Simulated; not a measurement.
Consider the redistribution: `C[SiH2]SS` + `N#C[SiH2]Cl` → `C[SiH2]C#N` + `SS[SiH2]Cl`.

Program: an electronic-structure code. Geometries: PBE0-D4/def2-TZVP. ΔE: electronic, gas phase. CCSD(T)/CBS adds triple-zeta CCSD(T) − MP2 to the extrapolated MP2 energy (def2 sets, frozen cores). DFT in def2-TZVPP. Each species was taken in one conformer, which may not be the lowest.

`C[SiH2]SS`:

```xyz
10

C     0.938   -0.823   -0.775
Si    0.005    0.761   -0.488
S    -1.986    0.409    0.246
S    -1.488   -0.566    1.997
H     0.434   -1.439   -1.522
H     1.950   -0.605   -1.128
H     1.014   -1.392    0.154
H     0.719    1.630    0.483
H    -0.211    1.508   -1.758
H    -1.377    0.516    2.791
```

`N#C[SiH2]Cl`:

Cartesian coordinates in Å:
```
N -1.032 -1.021 -1.971
C -0.559 -0.564 -1.026
Si 0.185 0.144 0.507
Cl 1.229 1.815 -0.003
H 1.095 -0.869 1.073
H -0.918 0.495 1.421
```

`C[SiH2]C#N`:

Cartesian coordinates in Å:
```
C -1.223 -0.276 -0.127
Si 0.559 -0.305 0.401
C 1.457 1.080 -0.446
N 1.994 1.946 -0.983
H -1.308 -0.405 -1.207
H -1.690 0.673 0.146
H -1.772 -1.084 0.362
H 1.253 -1.552 0.000
H 0.729 -0.077 1.855
```

`SS[SiH2]Cl`:

```xyz
7

S     1.567    0.054    1.535
S     1.394    0.487   -0.477
Si   -0.534   -0.362   -0.778
Cl   -1.985    0.697    0.214
H     0.935    1.146    2.007
H    -0.806   -0.274   -2.232
H    -0.571   -1.748   -0.269
```

(1) Is it downhill or uphill in electronic energy at CCSD(T)/CBS, and by how much? (An estimate is asked.)

(2) What do these levels give: LDA (SPW92), revPBE-D4, r2SCAN, MP2/def2-SVP, CCSD/def2-SVP, HF/def2-TZVPP? (Estimate.)

Largest T1 diagnostic among the species: 0.012.

## Answers

(1) Computed: Downhill: ΔE = -3.1 kcal/mol.

(2) Computed: LDA (SPW92) -3.6, revPBE-D4 -3.2, r2SCAN -3.3, MP2/def2-SVP -2.3, CCSD/def2-SVP -2.4, HF/def2-TZVPP -3.0 kcal/mol.

Leaving LDA and LC-ωPBE aside and taking each functional with its dispersion term where it has one, the values, not all of them listed here, spread over 0.3 kcal/mol, from PBE-D4 to B97M-V. At CCSD(T), def2-SVP lies +0.8 kcal/mol from the extrapolated value and def2-TZVPP +0.3 kcal/mol.

Wall times of runs on species here (6 to 10 atoms): revPBE-D4/def2-TZVPP single point (4 runs), 1.4 to 3.6 s each; PBE-D4/def2-TZVPP single point (4 runs), 1.7 to 4.4 s each; PBE0-D4/def2-TZVPP single point (4 runs), 2.1 to 6 s each; B97M-V/def2-TZVPP single point (4 runs), 4.6 to 15 s each; PBE0-D4/def2-TZVP relaxation (4 runs), 15 to 41 s each; PBE0-D4/def2-TZVP vibrational analysis (4 runs), 52 s to 3.6 min each. They ran on 2 threads of various AMD EPYC, Arm Neoverse and Intel Xeon processors (where recorded). Some hosts were shared, so the times are rough. The program was a development build.
